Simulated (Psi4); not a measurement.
HBe, charge +1, singlet, at a GFN2-xTB geometry (such geometries of metal compounds can be far from the true shape) (a state made from the parent by changing its charge).

Input for Psi4:
```
memory 2 GB

molecule mol {
1 1
Be   -0.000000   -0.000000   -0.279547
H     0.000000    0.000000    1.118187
}

set {
  basis cc-pvqz
  reference rks
}

energy('blyp')
print_variables()
```

**Question.** Estimate the total energy that BLYP/cc-pVQZ in Psi4 returns for this input.

**Answer.** -14.9411 Eh

**Question.** What nuclear repulsion energy does BLYP/cc-pVQZ give?

**Answer.** 1.5144 Eh

**Question.** Estimate the number of basis functions that BLYP/cc-pVQZ returns for this input.

**Answer.** 85
